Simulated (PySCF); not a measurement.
**A series of derivatives of N=CCC1C[SiH2]1**

Parent skeleton `[NH:1]=[CH:2][CH2:3][CH:4]1[CH2:5][SiH2:6]1`; one hydrogen on atom 3 is replaced by X. Hydrogens on one atom are averaged.

All values are calculated (PySCF 2.14.0 with density-fitted response routines): σ from GIAO-PBE0/pcSseg-1, geometry from GFN2-xTB. Non-relativistic Hamiltonian, no solvent, single conformer.

Chemical shifts δ = σref − σ; ¹⁵N vs NH3; TMS for ¹³C, ²⁹Si, ¹H, all at this level.

Known members:
```json
{"X": "N(SiH3)2", "N1": "348.5", "C2": "183.1", "C3": "67.5", "C4": "13.2", "C5": "-1.5", "Si6": "-147.3", "H(C2)": "8.00", "H(C3)": "4.41", "H(C4)": "1.16"}
{"X": "NHCHO", "N1": "346.5", "C2": "176.1", "C3": "57.6", "C4": "15.2", "C5": "-0.3", "Si6": "-141.3", "H(C2)": "8.12", "H(C3)": "4.36", "H(C4)": "0.69"}
```

Four more derivatives gave (δ, ppm):
```json
{"compound": "1", "N1": "361.5", "C2": "175.2", "C3": "61.6", "C4": "9.5", "C5": "-1.9", "Si6": "-141.7", "H(C2)": "7.55", "H(C3)": "1.31", "H(C4)": "0.69"}
{"compound": "2", "N1": "345.9", "C2": "178.7", "C3": "68.2", "C4": "25.7", "C5": "0.8", "Si6": "-146.1", "H(C2)": "7.71", "H(C3)": "1.89", "H(C4)": "1.06"}
{"compound": "3", "N1": "360.4", "C2": "179.3", "C3": "58.3", "C4": "14.6", "C5": "-4.1", "Si6": "-148.8", "H(C2)": "8.09", "H(C3)": "1.70", "H(C4)": "1.59"}
{"compound": "4", "N1": "337.0", "C2": "173.5", "C3": "82.7", "C4": "17.6", "C5": "-0.5", "Si6": "-150.8", "H(C2)": "8.02", "H(C3)": "2.87", "H(C4)": "1.16"}
```

Problem. Their substituents are CH2F, NH2, OSiH3, cPr. Which is which?

Solution. 1: X = CH2F ([H]/N=C\[C@@H](CF)[C@H]1C[SiH2]1); 2: X = NH2 ([H]/N=C\[C@@H](N)[C@H]1C[SiH2]1); 3: X = cPr ([H]/N=C/[C@@H](C1CC1)[C@H]1C[SiH2]1); 4: X = OSiH3 ([H]/N=C\[C@@H](O[SiH3])[C@H]1C[SiH2]1).

Experimental scales use liquid or dissolved standards, which lie at an offset from isolated NH3 (liquid NH3: subtract about 20 ppm). Unscaled 15N shifts of sp2 nitrogen come out 20 to 40 ppm too high even then.

Time and hardware: 6 timed runs behind this (PBE0/pcSseg-1 NMR shielding; inputs of 17 to 23 atoms) took 29 s to 1.7 min of wall time each (median 63 s), on one thread of Arm Neoverse N1 or Arm Neoverse V1. The hosts were shared with other jobs.
